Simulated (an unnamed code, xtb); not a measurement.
# Isomers of CH8ClNSi2 in order of energy

3 gas-phase structures of CH8ClNSi2, from a drawn sample of its isomers (lower ones may exist). Each was relaxed with GFN2-xTB; where two conformers were screened, the lower at r2SCAN-D4/def2-SVP is listed:

A. `C[SiH2]N[SiH2]Cl`, a singlet
B. `C[Si@@H](Cl)N[SiH3]`, a singlet
C. `CN([SiH3])[SiH2]Cl`, a singlet

Task: Make a reasoned guess at their ranking by r2SCAN-D4/def2-SVP single-point energy.

Result: Calculated order at r2SCAN-D4/def2-SVP: B (0.0), A (9.7), C (79.2) kJ/mol.

Energies above the lowest of each column, in kJ/mol; the last columns are at PBE0-D3(BJ)/def2-SVP geometries:

```json
{"structure": "B", "GFN2-xTB": "12.7", "HF/STO-3G": "0.0", "r2SCAN-D4/def2-SVP": "0.0", "PBE0-D3(BJ)/def2-SVP": "0.0", "CCSD(T)/def2-SVP + ΔMP2/def2-TZVPP": "0.0"}
{"structure": "A", "GFN2-xTB": "7.5", "HF/STO-3G": "8.7", "r2SCAN-D4/def2-SVP": "9.7", "PBE0-D3(BJ)/def2-SVP": "4.1", "CCSD(T)/def2-SVP + ΔMP2/def2-TZVPP": "4.3"}
{"structure": "C", "GFN2-xTB": "0.0", "HF/STO-3G": "58.2", "r2SCAN-D4/def2-SVP": "79.2", "PBE0-D3(BJ)/def2-SVP": "81.5", "CCSD(T)/def2-SVP + ΔMP2/def2-TZVPP": "86.0"}
```

CCSD(T)/def2-SVP + ΔMP2/def2-TZVPP puts B lowest; GFN2-xTB picks C. Flexible structures stand in one conformer each, not always the lowest. B keeps a small imaginary mode. The ΔMP2 step shifts differences by up to 14.3 kJ/mol, which makes them less sure. ΔMP2 is the change of the MP2 energy from the smaller to the larger basis.

Programs: unnamed code, xtb 6.7.1.

Wall time of the runs with 13 atoms in the input: unnamed code (15 runs), 0.16 s to 2.1 min each. They ran on 2 threads of Intel Xeon 6975P-C (Granite Rapids). The times give a sense of scale. The hosts were shared, and the unnamed code was a development build.
